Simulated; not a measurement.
Reactions of `OCSC[SiH3]`.

Program: an electronic-structure code. Geometries: PBE0-D4/def2-TZVP. ΔE: electronic, gas phase. CCSD(T)/CBS adds triple-zeta CCSD(T) − MP2 to the extrapolated MP2 energy (def2 sets, frozen cores). DFT in def2-TZVPP. B3LYP here is the variant with VWN-RPA as its local correlation; programs differ in this. Elements past krypton have def2 core potentials. For As, Br, Mg, Sn outer-core shells are correlated without core-valence functions, which leaves a few kJ/mol of doubt a bond. Scalar relativity is left out up to krypton. Each species was taken in one conformer, which may not be the lowest.

```csv
reaction,CCSD(T)/CBS(def2) (kJ/mol)
`OCSC[SiH3]` + `C=C([SiH3])[SiH3]` → `C=C([SiH3])[SiH2][SiH3]` + `CSCO`,-8
`OCSC[SiH3]` + `OB[SiH3]` → `[SiH3]BOC[SiH3]` + `OCS`,?
`OCSC[SiH3]` + HBr → `[SiH3]Br` + `CSCO`,?
`OCSC[SiH3]` + `N[SiH2]F` → `F[SiH2]NC[SiH3]` + `OCS`,67
`OCSC[SiH3]` + `[AsH3]` → `OC[AsH2]` + `[SiH3]CS`,15
`OCSC[SiH3]` + `O[BH][AlH2]` → `[AlH2][BH]O[SiH3]` + `CSCO`,?
`OCSC[SiH3]` + `[OH][SnH3]` → `OC[O][SnH3]` + `[SiH3]CS`,28
`OCSC[SiH3]` + `[OH][Mg][F]` → `[F][Mg][O][SiH3]` + `CSCO`,-127
`OCSC[SiH3]` + `C1[SiH2][AsH]1` → `[SiH3][As]1C[SiH2]1` + `CSCO`,-47
```

Task: Fill in the missing values. (Estimate.)

Result: the program gave: `OCSC[SiH3]` + `OB[SiH3]` → `[SiH3]BOC[SiH3]` + `OCS`: +77.0 kJ/mol; `OCSC[SiH3]` + HBr → `[SiH3]Br` + `CSCO`: -96.6 kJ/mol; `OCSC[SiH3]` + `O[BH][AlH2]` → `[AlH2][BH]O[SiH3]` + `CSCO`: -85.7 kJ/mol.

Largest T1 diagnostic: 0.015, for `[SiH3]BOC[SiH3]`.

Wall times of runs on species here (2 to 15 atoms): PBE0-D4/def2-TZVPP single point (22 runs), 0.35 to 4.7 s each on 2 to 4 threads, plus one NVIDIA H100 GPU for one of the runs; PBE0-D4/def2-TZVP vibrational analysis (17 runs), 3.5 s to 2.7 min each on 2 to 4 threads. They ran on various AMD EPYC, Arm Neoverse and Intel Xeon processors (where recorded). Some hosts and some GPUs were shared, and the program was a development build.
